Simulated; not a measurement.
`[CH3][AlH][CH2]CCl` + `[NH2][Ga]([Cl])[O][SiH3]` → `[SiH3][AlH][CH2]CCl` + `C[O][Ga]([NH2])[Cl]`  (redistribution)

Program: an electronic-structure code. Geometries: PBE0-D4/def2-TZVP. ΔE: electronic, gas phase. CBS: MP2 limit from def2 TZ/QZ plus the TZ coupled-cluster correction, frozen cores. Functionals use def2-TZVPP. For Ga outer-core shells are correlated without core-valence functions, which leaves a few kJ/mol of doubt a bond. Scalar relativity is left out up to krypton. Each species was taken in one conformer, which may not be the lowest.

CCSD(T)/CBS gives +47.7 kcal/mol.

(1) Another level gave +47.4 kcal/mol. Which?
A. SCS-MP2/def2-TZVPP
B. ωB97M-V/def2-TZVPP
C. CCSD/def2-TZVPP
D. ωB97X-V/def2-TZVPP

Largest T1 diagnostic among the species: 0.013.

Results:

(1) C. CCSD/def2-TZVPP 47.4, ωB97M-V 48.4, SCS-MP2/def2-TZVPP 49.8, ωB97X-V 45.6 kcal/mol.

From PBE to PBE0 (25 % exact exchange), in def2-TZVPP and without D4, ΔE moves by +2.6 kcal/mol.

CCSD(T)/CBS has its own doubt, a few kJ/mol and more with outer-core shells, so smaller differences from it don't rank the levels.

Wall-clock times of runs on species here: CCSD(T)/def2-TZVPP single point (4 runs), 5.5 s to 4.8 min each. They ran on 2 to 4 threads of AMD EPYC 7R13 or Arm Neoverse V1 (where recorded), plus one NVIDIA H100 GPU for 2 of the runs. Some shared hosts and GPUs; development build.
